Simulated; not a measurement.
Ligand exchange: C3H6F2 + GaH2I → C2H3F2I + GaH2(CH3)

Gas-phase species: C3H6F2 `CC(F)CF`, singlet; GaH2I `[GaH2][I]`, singlet; C2H3F2I `FCC(F)I`, singlet; GaH2(CH3), singlet. The partners trade CH3 for I: C–CH3 and Ga–I bonds give way to C–I and Ga–CH3.

Shapes, held fixed at every level: PBE0-D4/def2-TZVP. Flexible molecules stand in one conformer, not always the lowest. Programs: an electronic-structure code. Electronic energies: no zero-point or thermal term.

| level | kind | ΔE (kJ/mol) | less CCSD(T)/def2-TZVPP |
| --- | --- | --- | --- |
| HF/def2-SVP | Hartree–Fock | +224.9 | +51.4 |
| PBE-D4/def2-TZVPP | GGA | +164.2 | -9.3 |
| B3LYP-D4/def2-TZVPP | global hybrid | +172.9 | -0.6 |
| r2SCAN0-D4/def2-TZVPP | global hybrid | +184.3 | +10.8 |
| B2PLYP/def2-TZVPP | double hybrid | +176.2 | +2.7 |
| CCSD(T)/def2-SVP | coupled cluster or CI | +199.0 | +25.5 |
| CCSD(T)/def2-TZVPP | coupled cluster or CI | +173.5 | 0.0 |

The highest level, CCSD(T)/def2-TZVPP, gives ΔE = +173.5 kJ/mol; the levels span +164.2 to +224.9. The column of differences is taken from that level and isn't an error. No measured value is set beside it here. For atoms past krypton def2 sets carry core potentials with scalar relativity. Relativity is left out for Ga. Outer-core shells of Ga, I are correlated, in sets that cover them unevenly.

Timing: 27 timed runs behind this (inputs of 4 to 11 atoms) took 1.4 s to 2.1 min of wall time each (median 3 s), on 2 to 4 threads of AMD EPYC 7B13 (where recorded). For example: PBE-D4/def2-TZVPP single point (4 runs), 1.4 to 1.7 s each; PBE0-D4/def2-TZVP vibrational analysis (3 runs), 29 to 93 s each. Each time covers all that its run computed. Some hosts were shared with other jobs. The program was a development build.
